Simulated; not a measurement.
`BO[CH2][AlH2]` + `C/C=C/S` → `C/C=C\[S][AlH2]` + `BOC`  (ligand exchange at the Al–C bond)

Calculated with an electronic-structure code (gas phase, PBE0-D4/def2-TZVP geometries, no zero-point term in ΔE). CCSD(T)/CBS is the MP2 limit (def2-TZVPP, def2-QZVPP) plus CCSD(T) − MP2 in def2-TZVPP, frozen cores. Double bonds are as drawn, so ΔE can hold a change between cis and trans. Functionals use def2-TZVPP. B3LYP here is the variant with VWN-RPA as its local correlation; programs differ in this. Each species was taken in one conformer, which may not be the lowest.

Is it downhill or uphill in electronic energy at CCSD(T)/CBS, and by how much? (An estimate is asked.)

The calculation gave: Downhill: ΔE = -1.46 eV.

What do these levels give: r2SCAN-D4, PBE0-D4, ωB97X-V, B2PLYP, PBE, r2SCAN, PBE0, B3LYP, HF/def2-TZVPP, SCS-MP2/def2-TZVPP, CCSD/def2-TZVPP, HF/def2-QZVPP? (Best estimate.)

Computed: r2SCAN-D4 -1.50, PBE0-D4 -1.49, ωB97X-V -1.42, B2PLYP -1.36, PBE -1.37, r2SCAN -1.49, PBE0 -1.44, B3LYP -1.24, HF/def2-TZVPP -1.29, SCS-MP2/def2-TZVPP -1.45, CCSD/def2-TZVPP -1.39, HF/def2-QZVPP -1.29 eV.

Largest T1 diagnostic among the species: 0.014.

The D4 term adds −0.09 eV with B3LYP and −0.05 eV with PBE0; it sums over pairs of atoms, weighted by their polarisabilities, and B3LYP, whose exchange is more repulsive, gets the larger term. From PBE to PBE0 (25 % exact exchange), in def2-TZVPP and without D4, ΔE moves by −0.07 eV. In def2-TZVPP, CCSD(T) changes the Hartree–Fock value by −0.14 eV (the triples alone add −0.05 eV) and MP2 changes it by −0.25 eV.

Wall-clock times of runs on species here (8 to 12 atoms): PBE0-D4/def2-TZVPP single point (4 runs), 1 to 4 s each; wB97X-V/def2-TZVPP single point (4 runs), 2.7 to 11 s each; PBE0-D4/def2-TZVP relaxation (4 runs), 6 to 45 s each; PBE0-D4/def2-TZVP vibrational analysis (3 runs), 28 s to 2.4 min each. They ran on 2 to 4 threads of various Arm Neoverse and Intel Xeon processors. The hosts were shared with other jobs. The program was a development build.
